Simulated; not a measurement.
All-electron atom: Zn4+ in [Ar] 3d8.

All-electron calculation, scalar-relativistic Kohn-Sham, PBEsol, spin-unpolarised, spherical densities, finite nucleus; Fermi nuclear charge, rms radius 3.9283 fm. Program: a radial shooting solver on a logarithmic mesh with Libxc functionals.

Energy parts (Ry):
part                       energy
total                 -3579.58967
kinetic                3636.57429
electron-nucleus      -8503.16766
Hartree                1423.24671
exchange-correlation   -136.24301

Orbitals (lengths in bohr, moments of r in powers of bohr; <r^-3> diverges for s and p1/2; r(90%) holds 90 % of the orbital's charge):
[
 {"orbital": "1s", "occ.": "2", "eigenvalue (Ry)": "-704.4555", "<1/r>": "30.21", "r(90%)": "0.0899", "<r^-3>": "-"},
 {"orbital": "2s", "occ.": "2", "eigenvalue (Ry)": "-90.06691", "<1/r>": "6.581", "r(90%)": "0.350", "<r^-3>": "-"},
 {"orbital": "2p", "occ.": "6", "eigenvalue (Ry)": "-78.75787", "<1/r>": "6.459", "r(90%)": "0.324", "<r^-3>": "793.7"},
 {"orbital": "3s", "occ.": "2", "eigenvalue (Ry)": "-14.28914", "<1/r>": "2.115", "r(90%)": "1.00", "<r^-3>": "-"},
 {"orbital": "3p", "occ.": "6", "eigenvalue (Ry)": "-10.90035", "<1/r>": "1.973", "r(90%)": "1.07", "<r^-3>": "107.0"},
 {"orbital": "3d", "occ.": "8", "eigenvalue (Ry)": "-5.38838", "<1/r>": "1.666", "r(90%)": "1.29", "<r^-3>": "11.29"}
]

The highest occupied level is 3d at -73.313 eV. Summed over all electrons, <r^2> = 10.86 bohr^2, which gives a Langevin (diamagnetic) susceptibility term of -8.6 x 10^-6 cm^3/mol. The density falls to 0.001 e/bohr^3 at r = 2.41 bohr. For comparison, the ionisation energy in NIST's Atomic Spectra Database is 83 eV (semi-empirical). In exact Kohn-Sham theory the highest level is minus the ionisation energy, but local and semilocal functionals leave it too shallow, through self-interaction and a potential that decays too fast; potentials with the right tail come closer. The electron density at the nucleus is 2.528e+04 e/bohr^3 (large components only).

Beside tabulated values, note that spin-unpolarised runs miss the spin-polarisation part of the exchange energy of open shells.

The calculation behind this took 0.06 s of wall time on one thread (processor not recorded).
